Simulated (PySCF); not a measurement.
# Radial density of Ra⁵⁵⁺ (radium, charge +55)

UHF, [Ar] 3d10 4s2 4p3, high-spin 4S determinant. Calculation: PySCF 2.14, in an even-tempered Gaussian basis (17 s from 8 bohr⁻², ratio 2.5; 11 p from 10 bohr⁻², ratio 2.5; 8 d from 18 bohr⁻², ratio 2.5; 4 f from 49 bohr⁻², ratio 2.7; 4 g from 74 bohr⁻², ratio 2.7); no relativity, point nucleus.

```csv
r (bohr),4πr²ρ (e/bohr),4πr²(ρα − ρβ)
0.000297,0.5174,0.0000
0.000499,1.413,0.0000
0.000840,3.764,0.0001
0.00141,9.629,0.0004
0.00238,23.00,0.0018
0.00400,48.97,0.0105
0.00672,86.23,0.0613
0.0113,112.8,0.3172
0.0190,106.6,1.2158
0.0320,121.5,2.5565
0.0538,158.1,1.0024
0.0905,123.9,1.7779
0.152,133.9,3.3551
0.256,37.43,6.3619
0.431,13.42,7.7711
0.725,0.1474,0.0696
```

A non-relativistic calculation at this Z misses sizeable relativistic shifts. Spin-orbit coupling, which splits the p, d and f shells strongly at this Z, is absent. Spin-orbit coupling is strong in this species (close to jj coupling), so the high-spin LS determinant is a model state, not a physical level.
